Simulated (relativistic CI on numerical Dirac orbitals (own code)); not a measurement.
Method of calculation: Dirac-Coulomb-Breit CI, KLI orbitals optimised for each configuration, QED by a radiative potential, unscaled Slater integrals (own radial code, finite nucleus).

The strongest absorption lines from the ground level of an ion, among the configurations computed and to levels below about 6680 eV (vacuum wavelength in nm, gf): 0.20898 (3.6), 0.25016 (0.67), 0.25030 (0.59), 0.25064 (0.49), 0.51759 (1.8), 0.51855 (0.46), 1.4575 (1.2), 1.4704 (0.71).

Task: Which ion is it?
A. Og C
B. Rf LXXXVI
C. Bk LXXIX
D. Rg XCIII

Result: B. Rf LXXXVI has 19 electrons and the ground level 3s²3p⁶3d ²D3/2; the strongest line goes to 3s²3p⁶4f ²F°5/2. The pattern of lines fixes the number of electrons, and along that sequence the line energies rise steadily with the charge (about as its square where n changes within one kind of shell, about linearly where n is kept but much faster in heavy ions where fine structure, which grows about as Z⁴, sets the gap, and irregularly where shells cross), which fixes Z. Configurations outside the model, such as inner-shell arrays, can give stronger lines. At this charge energies of transitions that change n are usually good to better than 1 %, and those within a shell (Δn = 0) to a few per cent.

LS names give the leading component of a level, which can be under half, so a name can repeat, a term be missing and a line seem to break the LS rules.

The run behind this took 0.97 s of wall time on one thread of Arm Neoverse N1. The host was shared, so the time is rough.
